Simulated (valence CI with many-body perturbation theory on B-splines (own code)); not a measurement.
**E1 transitions of Ds CVI**

Method: relativistic CI+MBPT: three valence electrons over a frozen Dirac-Fock core [He], a basis of 11 s, 11 p, 10 d, 8 f, 5 g, 2 h functions for each j, with the one-electron correlation potential Σ1, the two-electron term Σ2, the three-electron term Σ3, Breit, model QED; selected CI, second order for the rest, scaled by the run's own slope (own B-spline code, finite nucleus).

No measured spectrum was set against this ion. As an estimate, large intervals hold to a few tenths of a per cent, small ones and those within an open d or f shell to about a per cent.

Lines 151 to 200 of 531 in falling wavelength, among levels below 372870 × 10³ cm⁻¹, chosen from the strongest by gf and those to the six lowest levels. Wavelengths and rates use the calculated energies. Electric multipoles are in the length gauge, E1 and E2 with the static RPA response of the core. Weak lines are less certain than strong ones. Lines between different terms over intervals too small for the method are left out, as are lines whose strength nearly cancels. The highest levels of a list are the least certain.

Levels are named by their leading jj configuration (3d3/2^4 stands for four electrons in 3d with j = 3/2), which in mixed levels can hold well under half, so a name can repeat and another be missing. Letters in brackets count levels of one name in rising energy.

| λ vac (Å) | Upper | Lower | A (s⁻¹) | log gf | Branch % |
| --- | --- | --- | --- | --- | --- |
| 3.911 | (2p1/2 2p3/2 3d3/2) J=3/2 [a] | (2p1/2 2p3/2 3p1/2) J=3/2 [a] | 2.99e+13 | -0.56 | 0.7 |
| 3.909 | (2p1/2 2p3/2 3d3/2) J=3/2 [a] | (2p1/2 2p3/2 3p1/2) J=1/2 | 4.71e+13 | -0.37 | 1.1 |
| 3.908 | (2p1/2 2p3/2 3d3/2) J=7/2 | (2p1/2 2p3/2 3p1/2) J=5/2 | 8.53e+13 | 0.19 | 6.1 |
| 3.896 | (2p1/2^2 3p3/2) J=3/2 | (2p1/2^2 3s) J=1/2 | 1.17e+14 | 0.03 | 9.2 |
| 3.892 | (2p1/2 2p3/2 3d3/2) J=1/2 [a] | (2p1/2 2p3/2 3p1/2) J=1/2 | 6.49e+13 | -0.53 | 2.0 |
| 3.891 | (2s 2p1/2 3d3/2) J=3/2 [b] | (2s 2p1/2 3p1/2) J=3/2 | 3.64e+13 | -0.48 | 0.3 |
| 3.888 | (2s 2p3/2 3p3/2) J=5/2 [a] | (2s 2p3/2 3s) J=3/2 [a] | 4.91e+13 | -0.18 | 4.2 |
| 3.887 | (2s 2p3/2 3p3/2) J=7/2 | (2s 2p3/2 3s) J=5/2 | 1.20e+14 | 0.34 | 72.8 |
| 3.881 | (2p1/2 2p3/2 3d3/2) J=5/2 [b] | (2p1/2 2p3/2 3p1/2) J=5/2 | 2.29e+13 | -0.51 | 0.2 |
| 3.874 | (2s 2p3/2 3p3/2) J=1/2 [a] | (2s 2p3/2 3s) J=3/2 [a] | 9.75e+13 | -0.36 | 4.6 |
| 3.872 | (2p1/2 2p3/2 3p3/2) J=5/2 [b] | (2p1/2 2p3/2 3s) J=3/2 [b] | 5.83e+13 | -0.10 | 2.9 |
| 3.871 | (2s 2p3/2 3p3/2) J=3/2 [b] | (2s 2p3/2 3s) J=3/2 [b] | 5.45e+13 | -0.31 | 2.9 |
| 3.868 | (2p1/2 2p3/2 3p3/2) J=3/2 [b] | (2p1/2 2p3/2 3s) J=1/2 | 4.36e+13 | -0.41 | 2.0 |
| 3.866 | (2s 2p1/2 3p3/2) J=3/2 [a] | (2s 2p1/2 3s) J=1/2 [a] | 1.09e+14 | -0.01 | 19.9 |
| 3.863 | (2s^2 3p3/2) J=3/2 | (2s^2 3s) J=1/2 | 1.22e+14 | 0.04 | 60.9 |
| 3.863 | (2s 2p1/2 3p3/2) J=5/2 | (2s 2p1/2 3s) J=3/2 | 1.22e+14 | 0.21 | 73.1 |
| 3.855 | (2p1/2 2p3/2 3p3/2) J=5/2 [b] | (2p1/2 2p3/2 3s) J=5/2 | 5.96e+13 | -0.10 | 2.9 |
| 3.848 | (2p1/2 2p3/2 3p3/2) J=3/2 [b] | (2p1/2 2p3/2 3s) J=3/2 [a] | 4.99e+13 | -0.35 | 2.3 |
| 3.847 | (2s 2p1/2 3p3/2) J=3/2 [b] | (2s 2p1/2 3s) J=3/2 | 5.47e+13 | -0.31 | 4.8 |
| 3.846 | (2s 2p3/2 3p3/2) J=3/2 [b] | (2s 2p3/2 3s) J=1/2 | 6.79e+13 | -0.22 | 3.6 |
| 3.839 | (2s 2p3/2 3p3/2) J=1/2 [b] | (2s 2p3/2 3s) J=1/2 | 9.66e+13 | -0.37 | 7.9 |
| 3.821 | (2s 2p3/2 3p3/2) J=5/2 [a] | (2s 2p3/2 3s) J=5/2 | 6.71e+13 | -0.06 | 5.7 |
| 3.684 | (2p1/2^2 5p3/2) J=3/2 | (2p1/2^2 4d5/2) J=5/2 | 3.74e+13 | -0.52 | 6.1 |
| 3.683 | (2s 2p1/2 5p3/2) J=3/2 [a] | (2s 2p1/2 4d5/2) J=5/2 [a] | 3.43e+13 | -0.55 | 4.0 |
| 3.679 | (2s 2p1/2 5p3/2) J=5/2 | (2s 2p1/2 4d5/2) J=7/2 | 3.29e+13 | -0.40 | 14.6 |
| 3.587 | (2p1/2^2 5g7/2) J=7/2 | (2p1/2^2 4f7/2) J=7/2 | 1.87e+13 | -0.54 | 3.3 |
| 3.587 | (2s 2p1/2 5g7/2) J=7/2 [b] | (2s 2p1/2 4f7/2) J=7/2 [b] | 1.63e+13 | -0.60 | 2.8 |
| 3.587 | (2s 2p1/2 5g7/2) J=7/2 [a] | (2s 2p1/2 4f7/2) J=7/2 [a] | 1.87e+13 | -0.54 | 3.3 |
| 3.586 | (2s^2 5g7/2) J=7/2 | (2s^2 4f7/2) J=7/2 | 1.87e+13 | -0.54 | 3.3 |
| 3.585 | (2s 2p1/2 5g7/2) J=9/2 | (2s 2p1/2 4f7/2) J=9/2 | 1.78e+13 | -0.46 | 3.1 |
| 3.550 | (2s 2p1/2 5g9/2) J=7/2 | (2s 2p1/2 4f7/2) J=5/2 | 5.02e+14 | 0.88 | 90.7 |
| 3.548 | (2p1/2^2 5g9/2) J=9/2 | (2p1/2^2 4f7/2) J=7/2 | 5.35e+14 | 1.00 | 96.8 |
| 3.548 | (2s 2p1/2 5g9/2) J=9/2 [b] | (2s 2p1/2 4f7/2) J=7/2 [b] | 5.08e+14 | 0.98 | 91.9 |
| 3.548 | (2s 2p1/2 5g9/2) J=7/2 | (2s 2p1/2 4f7/2) J=7/2 [b] | 3.32e+13 | -0.30 | 6.0 |
| 3.548 | (2s 2p1/2 5g9/2) J=9/2 [a] | (2s 2p1/2 4f7/2) J=7/2 [a] | 5.35e+14 | 1.00 | 96.7 |
| 3.547 | (2s^2 5g9/2) J=9/2 | (2s^2 4f7/2) J=7/2 | 5.34e+14 | 1.00 | 96.3 |
| 3.547 | (2s 2p1/2 5g9/2) J=11/2 | (2s 2p1/2 4f7/2) J=9/2 | 5.35e+14 | 1.08 | 96.8 |
| 3.546 | (2s 2p1/2 5g9/2) J=9/2 [b] | (2s 2p1/2 4f7/2) J=9/2 | 2.66e+13 | -0.30 | 4.8 |
| 3.518 | (2p1/2^2 5f5/2) J=5/2 | (2p1/2^2 4d5/2) J=5/2 | 2.23e+13 | -0.60 | 2.2 |
| 3.514 | (2s 2p1/2 5f5/2) J=5/2 [a] | (2s 2p1/2 4d5/2) J=5/2 [a] | 2.20e+13 | -0.61 | 2.1 |
| 3.511 | (2s 2p1/2 5f5/2) J=7/2 | (2s 2p1/2 4d5/2) J=7/2 | 2.08e+13 | -0.51 | 2.0 |
| 3.509 | (2s^2 5f5/2) J=5/2 | (2s^2 4d5/2) J=5/2 | 2.16e+13 | -0.62 | 1.9 |
| 3.463 | (2s 2p1/2 5g7/2) J=5/2 | (2s 2p1/2 4f5/2) J=3/2 | 4.75e+14 | 0.71 | 83.0 |
| 3.461 | (2s 2p1/2 5g7/2) J=7/2 [b] | (2s 2p1/2 4f5/2) J=5/2 [b] | 4.91e+14 | 0.85 | 85.7 |
| 3.461 | (2s 2p1/2 5g7/2) J=5/2 | (2s 2p1/2 4f5/2) J=5/2 [b] | 5.85e+13 | -0.20 | 10.2 |
| 3.461 | (2p1/2^2 5g7/2) J=7/2 | (2p1/2^2 4f5/2) J=5/2 | 5.34e+14 | 0.89 | 93.4 |
| 3.461 | (2s 2p1/2 5g7/2) J=7/2 [a] | (2s 2p1/2 4f5/2) J=5/2 [a] | 5.34e+14 | 0.89 | 93.4 |
| 3.460 | (2s^2 5g7/2) J=7/2 | (2s^2 4f5/2) J=5/2 | 5.33e+14 | 0.88 | 93.1 |
| 3.459 | (2s 2p1/2 5g7/2) J=9/2 | (2s 2p1/2 4f5/2) J=7/2 | 5.34e+14 | 0.98 | 93.4 |
| 3.459 | (2s 2p1/2 5g7/2) J=7/2 [b] | (2s 2p1/2 4f5/2) J=7/2 | 4.39e+13 | -0.20 | 7.7 |

Question: How does gf follow from A for the line at 3.909 Å?

Answer: gf = 1.4992 × (2J+1)_upper × A / σ², with σ = 25582417 cm⁻¹ and 2J+1 = 4: gf = 0.431.

Timing: the run behind this took 1.8 min (wall time) on one thread of Arm Neoverse V1. The host was shared, so the time is rough.
